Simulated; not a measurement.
Results at the PBE0-D4/def2-TZVP geometry: LUMO energy (B3LYP/def2-TZVPP) -0.98 eV; HOMO–LUMO gap (ωB97M-V/def2-TZVPP) 10.68 eV; size of the dipole moment (PBE/def2-TZVPP) 4.26 D.

Each molecule was computed in one conformer, which needn't be the lowest.

(1) Which molecule gave them?
A. `CS(C)=O`
B. `CCCO`
C. `CS(=O)(=O)Cc1ccccc1`
D. `COCOC=O`

## Answers

(1) C. The others give `CCCO`: 0.72, 12.73, 1.60; `COCOC=O`: -0.32, 12.83, 2.13; `CS(C)=O`: 0.73, 11.46, 3.69.

B3LYP here is the variant with VWN-RPA as its local correlation; programs differ in this.

Wall-clock times of runs on species here: PBE0-D4/def2-TZVP vibrational analysis (3 runs), 77 s to 3.2 min each. They ran on 2 to 4 threads of Arm Neoverse V1 (where recorded). Some shared hosts; development build.
